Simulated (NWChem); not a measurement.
|  | SMILES | formula | geometry optimised at |
|---|---|---|---|
| A | C[O][AlH][Cl] | CH4AlClO | PBE0/def2-SVP |
| B | C[O][AlH][I] | CH4AlIO | PBE0/def2-SVP |
| C | C[O][AlH][F] | CH4AlFO | PBE0/def2-SVP |
| D | O[Si]I | SiHOI, singlet | PBE0/def2-SVP |

### Question
Rank by lowest singlet excitation energy, lowest first, as NWChem gives it at PBE/def2-SVPD, TDA; def2 core potentials past Kr. Flexible species stand in one conformer each, which need not be the lowest.

### Answer
D (3.34 eV), B (4.82 eV), A (5.46 eV), C (5.77 eV)
